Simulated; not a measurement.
Input (PBE0/def2-TZVP):

Input:
```yaml
crystal:
  periodic: [false, false, false]
  atoms:
    - {symbol: Te, position_ang: [0.01008701, -0.00336751, 0.56904824]}
    - {symbol: Cl, position_ang: [1.11314988, 1.34634042, -0.88237747]}
    - {symbol: Cl, position_ang: [-1.14400425, -1.33603980, -0.85824068]}
basis:
  gaussian:
    orbitals: def2-TZVP
hamiltonian:
  xc: {name: PBE0}
total_charge: 1
magnetization: {spin_polarized: true, initial_magnetization: 1}
```

End of the output:

```
integrals: 0.05 GiB planned
974 factors; their error is unknown
mean field: 0.66 GiB planned
mean field evaluation 1: about -32319.8844 eV, gradient 2.6e1 eV
mean field evaluation 2: about -32310.6373 eV, gradient 5.0e1 eV
mean field evaluation 4: about -32323.5741 eV, gradient 2.0e0 eV
mean field evaluation 8: about -32323.8226 eV, gradient 1.4e-1 eV
mean field evaluation 16: about -32323.8227 eV, gradient 9.6e-5 eV
mean field -32323.82274365 eV, -1187.8785759550 hartree, gradient 2.2e-5 eV, S^2 0.753799; 0 other end points of the search recorded, 0 dependent functions left out
reference -32323.82276886 eV, -1187.8785768815 hartree; 29, 28 occupied and 95, 96 virtual orbitals, 974 factors
Total energy: -32323.82276886 eV, -1187.8785768815 hartree
```
